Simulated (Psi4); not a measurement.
Someone meant to run MP2/STO-3G (Psi4) on C₂HCl₃, charge -1, doublet, geometry from GFN2-xTB (a state made from the parent by changing its charge; the spin is typed, not shown lowest) (a gas-phase anion, which may not be bound at this level).

The Psi4 input:
```
memory 2 GB

molecule mol {
-1 2
Cl
C  1 1.732457
C  2 1.337142 1 119.962349
Cl 3 115.505700 2 2.158130 1 53.391539
Cl 3 1.725102 2 115.431857 1 -179.512845
H  2 1.085266 3 127.817645 5 -3.310258
}

set {
  basis sto-3g
  reference uhf
}

energy('mp2')
print_variables()
```

Output, abridged:

```
    SCF Algorithm Type (re)set to DF.

   => Loading Basis Set <=

    Name: STO-3G
    Role: ORBITAL
    Keyword: BASIS

         ---------------------------------------------------------
                                   SCF
               by Justin Turney, Rob Parrish, Andy Simmonett
                          and Daniel G. A. Smith
                              UHF Reference
         ---------------------------------------------------------

  ==> Geometry <==

    Molecular point group: c1
    Full point group: C1

    Geometry (in Angstrom), charge = -1, multiplicity = 2:

       Center              X                  Y                   Z               Mass
    ------------   -----------------  -----------------  -----------------  -----------------
         CL          -0.935823469146   -25.881382741379    13.968041985718    34.968852682000
         C           -0.935823469146   -25.881382741379    15.700498985718    12.000000000000
         C           -0.935823469146   -27.039820772468    16.368308881041    12.000000000000
         CL           2.555779611076    71.662530648665   -43.525106987144    34.968852682000
         CL          -0.949069577847   -26.903583728297    18.087971905824    34.968852682000
         H           -0.992603015657   -24.877650189381    16.109276844603     1.007825032230

  Running in c1 symmetry.

  Rotational constants: A =      0.10723  B =      0.00005  C =      0.00005 [cm^-1]
  Rotational constants: A =   3214.80346  B =      1.50030  C =      1.49960 [MHz]
  Nuclear repulsion =  168.801112818794053

  Charge       = -1
  Multiplicity = 2
  Electrons    = 65
  Nalpha       = 33
  Nbeta        = 32

  ==> Algorithm <==

  SCF Algorithm Type is DF.
  DIIS enabled.
  MOM disabled.
  Fractional occupation disabled.
  Guess Type is SAD.
  Energy threshold   = 1.00e-08
  Density threshold  = 1.00e-08
  Integral threshold = 1.00e-12

  ==> Primary Basis <==

  Basis Set: STO-3G
    Blend: STO-3G
    Number of shells: 22
    Number of basis functions: 38
    Number of Cartesian functions: 38
    Spherical Harmonics?: true
    Max angular momentum: 1

   => Loading Basis Set <=

    Name: (STO-3G AUX)
    Role: JKFIT
    Keyword: DF_BASIS_SCF

  ==> Integral Setup <==

  SCF_SUBTYPE=INCORE selected. In-core MEM_DF algorithm will be used.
  Using in-core AOs.

  ==> MemDFJK: Density-Fitted J/K Matrices <==

    J tasked:                   Yes
    K tasked:                   Yes
    wK tasked:                   No
[...]
  @DF-UHF Final Energy: -1438.91430306881171
    Total Energy =                      -1438.9143030688119325
[...]
 Magnitude           :                                                  158.5001724

 ------------------------------------------------------------------------------------

  //>>>>>>>>>>>>>>>>>>>>>>>>>>>>>>>>>>>//
  //               DFMP2               //
  //<<<<<<<<<<<<<<<<<<<<<<<<<<<<<<<<<<<//

   => Loading Basis Set <=

    Name: (STO-3G AUX)
    Role: RIFIT
    Keyword: DF_BASIS_MP2

	 --------------------------------------------------------
	                          DF-MP2
	      2nd-Order Density-Fitted Moller-Plesset Theory

	        Rob Parrish, Justin Turney, Andy Simmonett,
	           Ed Hohenstein, and C. David Sherrill
	 --------------------------------------------------------

	 --------------------------------------------------------
	                 NBF =    38, NAUX =   296
	 --------------------------------------------------------
	   CLASS    FOCC     OCC    AOCC    AVIR     VIR    FVIR
	   ALPHA       0      33      33       5       5       0
	    BETA       0      32      32       6       6       0
	 --------------------------------------------------------

	-----------------------------------------------------------
	 ==================> DF-MP2 Energies <====================
	-----------------------------------------------------------
	 Reference Energy          =   -1438.9143030688117051 [Eh]
	 Singles Energy            =      -0.0000000000000000 [Eh]
	 Same-Spin Energy          =      -0.0162766614744587 [Eh]
	 Opposite-Spin Energy      =      -0.0762872129274046 [Eh]
	 Correlation Energy        =      -0.0925638744018634 [Eh]
	 Total Energy              =   -1439.0068669432134811 [Eh]
	-----------------------------------------------------------
	 ================> DF-SCS-MP2 Energies <==================
	-----------------------------------------------------------
	 SCS Same-Spin Scale       =       0.3333333333333333 [-]
	 SCS Opposite-Spin Scale   =       1.2000000000000000 [-]
	 SCS Same-Spin Energy      =      -0.0054255538248196 [Eh]
	 SCS Opposite-Spin Energy  =      -0.0915446555128856 [Eh]
	 SCS Correlation Energy    =      -0.0969702093377052 [Eh]
	 SCS Total Energy          =   -1439.0112732781494742 [Eh]
	-----------------------------------------------------------

  Variable Map:
  ----------------------------------------------------------------------------
[...]
  Array Variable Map:
  ----------------------------------------------------------------------------
[...]
[...]
```

Task: Why isn't this the intended calculation, and what should change?

Result: Distance and angle are swapped in row 4. The run ends without an error, but with the wrong result: -1439.00687 Eh against -1439.06982 Eh for the correct input (39.51 kcal/mol). Signs: nuclear repulsion 168.80 Eh in place of 302.54 Eh; <S^2> 1.19 in place of 0.79; MP2 correlation energy -0.0926 Eh in place of -0.1174 Eh. Mend: distance first, then angle.
```diff
 C  2 1.337142 1 119.962349
-Cl 3 115.505700 2 2.158130 1 53.391539
+Cl 3 2.158130 2 115.505700 1 53.391539
 Cl 3 1.725102 2 115.431857 1 -179.512845
```
